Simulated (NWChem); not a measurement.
C$_{2}$H$_{3}$FO$_{2}$Si; SMILES O=C1O[SiH2][C@H]1F

```xyz
9

O     -1.0933     1.8195    -0.1628
C     -0.6475     0.7424     0.0540
O     -1.3260    -0.4432    -0.0193
Si     0.0927    -1.4323    -0.0354
C      0.7738     0.2844     0.4341
F      1.7858     0.9257    -0.1935
H      0.4123    -1.9487    -1.3890
H      0.0375    -2.5052     0.9889
H      0.8826     0.3853     1.5310
```
Atoms are numbered in this order, from 1.

Program: NWChem. The geometry was optimised at PBE0/def2-SVP. Level: PBE0/def2-SVP with SMD (1 M gas to 1 M solution), gas-phase geometry. Reactions with the solvent are ignored.

Q: What does the run give for solvent water? Quantities: solvation free energy (kcal/mol); cavity-dispersion-structure term (kcal/mol); dipole in solution (D).

A: 
```yaml
solvation free energy (kcal/mol): -5.0
cavity-dispersion-structure term (kcal/mol): 4.5
dipole in solution (D): 5.54
```
